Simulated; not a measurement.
Reactions of C$_{3}$H$_{6}$O$_{2}$, SMILES `CCC(=O)O`.

Calculated with an electronic-structure code (gas phase, PBE0-D4/def2-TZVP geometries, no zero-point term in ΔE). CCSD(T)/CBS is the MP2 limit (def2-TZVPP, def2-QZVPP) plus CCSD(T) − MP2 in def2-TZVPP, frozen cores. This one scheme is used for every species. DFT in def2-TZVPP. def2 core potentials past Kr. For Ge, In, Sb outer-core shells are correlated without core-valence functions, which leaves a few kJ/mol of doubt a bond. Scalar relativity is left out up to krypton. Each species was taken in one conformer, which may not be the lowest.

```tsv
reaction	PBE0-D4 (eV)	ωB97X-V (eV)	CCSD/CBS(def2) (eV)	B2PLYP (eV)
`CCC(=O)O` + `[OH][InH][Cl]` → `CC[O][InH][Cl]` + `O=CO`	0.80	0.78	0.81	0.77
`CCC(=O)O` + `[F][AlH][SH]` → `C[S][AlH][F]` + acetic acid	0.20	0.23	0.24	0.21
`CCC(=O)O` + CH₃SH → `O=C(O)CS` + ethane	0.10	0.11	0.12	0.10
`CCC(=O)O` + dimethylamine → `CCC(=O)N(C)C` + H₂O	-0.12	-0.06	-0.12	-0.05
`CCC(=O)O` → `CO/C=C/O`	2.16	2.19	2.13	2.15
`CCC(=O)O` + `BS[SiH3]` → `CCBS[SiH3]` + `O=CO`	-0.10	-0.05	-0.07	-0.08
`CCC(=O)O` + GeH₄ → `O=[C](O)[GeH3]` + ethane	0.16	0.17	0.15	0.10
`CCC(=O)O` + H₂S → `O=C(O)CS` + CH₄	0.14	0.16	0.18	0.14
`CCC(=O)O` + `[NH2][SbH][OH]` → `C[O][SbH][NH2]` + acetic acid	0.52	0.50	0.55	0.49
`CCC(=O)O` + CH₃OH → `CCC(=O)OC` + H₂O	-0.12	-0.12	-0.16	-0.12
```

**Question.** Give the CCSD(T)/CBS values in the same order. (Estimate.)

**Answer.** The calculation gave: 0.79, 0.23, 0.11, -0.17, 2.12, -0.08, 0.13, 0.16, 0.55, -0.18 eV.

Largest T1 diagnostic: 0.016, for `O=CO`.

Wall-clock times of runs on species here (3 to 18 atoms): PBE0-D4/def2-TZVPP single point (24 runs), 0.2 to 6.5 s each on 2 to 4 threads, plus one NVIDIA H100 GPU for one of the runs; PBE0-D4/def2-TZVP vibrational analysis (21 runs), 0.8 s to 2.9 min each on 2 to 4 threads, plus one NVIDIA H100 GPU for one of the runs. They ran on various AMD EPYC, Arm Neoverse and Intel Xeon processors (where recorded). Some hosts and some GPUs were shared, so the times are rough. The program was a development build.
